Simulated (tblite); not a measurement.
`[SiH3]c1nnn(CC)c1C`. Structure optimised with GFN2-xTB, isolated species.

```
atom  x, y, z in Å
C1    -2.7333    0.5503   -0.4314
C2    -2.0314   -0.4662    0.4660
N3    -0.6837   -0.0638    0.7559
N4    -0.3946    0.6328    1.8563
N5     0.8520    0.8992    1.8592
C6     1.4380    0.3843    0.7494
Si7    3.2639    0.5804    0.4030
C8     0.4415   -0.2461    0.0215
C9     0.4830   -0.9874   -1.2597
H10   -3.7565    0.2354   -0.6167
H11   -2.2208    0.6459   -1.3861
H12   -2.7471    1.5232    0.0537
H13   -2.0137   -1.4509   -0.0102
H14   -2.5519   -0.5380    1.4237
H15    3.4352    1.4694   -0.7535
H16    3.7995   -0.7411    0.0437
H17    3.9252    1.1124    1.5864
H18    1.5170   -1.1189   -1.5662
H19    0.0177   -1.9684   -1.1556
H20   -0.0450   -0.4419   -2.0424
```

Task: Which two atoms are farthest apart?

Result: H10···H17, 8.04 Å; the next longest distance is 7.65 Å.

Task: What is the repulsion energy of the bare nuclei, Σ ZA·ZB/RAB?

Result: 528.23 Eh over 190 pairs, with full nuclear charges and distances in bohr; the largest single term is 23.79 Eh (C6 with Si7).

Task: Where is the centre of mass (commonest isotopes), and what is the radius of gyration?

Result: Mass 141.072 u; centre at (0.416, 0.187, 0.454) Å; Rg = √(Σ m r²/M) = 2.269 Å. As Ia + Ib + Ic = 2 Σ m r², the three principal moments sum to 1452.4 u·Å².

Task: How far are the heavy atoms from their best plane (unweighted least squares)?

Result: 0.375 Å rms; C1 0.85, C2 0.48, N3 0.28, N4 0.17, N5 0.04, C6 0.06, Si7 0.35, C8 0.14, C9 0.23 Å (magnitudes).

Task: What are the angles H10–C1–H11, C2–C1–H12, H13–C2–H14, C2–N3–C8, N3–C8–C6, C8–C9–H18, H18–C9–H19?

Result: From the scalar product of the two bond vectors; for H10–C1–H11 it is -0.3776 Å² over 1.0865 × 1.0878 Å², cos θ = -0.3195. H10–C1–H11 108.6°; C2–C1–H12 109.8°; H13–C2–H14 109.3°; C2–N3–C8 129.2°; N3–C8–C6 104.5°; C8–C9–H18 109.4°; H18–C9–H19 108.9°.

Task: Write the matrix of distances between heavy atoms (Å, lower triangle).

Result: 
```
C1    0.000
C2    1.527  0.000
N3    2.447  1.436  0.000
N4    3.273  2.412  1.334  0.000
N5    4.269  3.481  2.122  1.275  0.000
C6    4.338  3.583  2.169  2.155  1.357  0.000
Si7   6.055  5.398  4.015  3.937  2.835  1.869  0.000
C8    3.304  2.522  1.356  2.200  2.204  1.386  2.965  0.000
C9    3.660  3.094  2.505  3.620  3.664  2.613  3.599  1.481  0.000
```

Its GFN2-xTB frequencies are all real (lowest 43 cm⁻¹). One conformer, not necessarily the lowest. 3 starts were optimised and ended at 0.00, 0.24 and 0.24 kcal/mol (GFN2-xTB); the lowest of these is shown.

All values are computed, not measured.
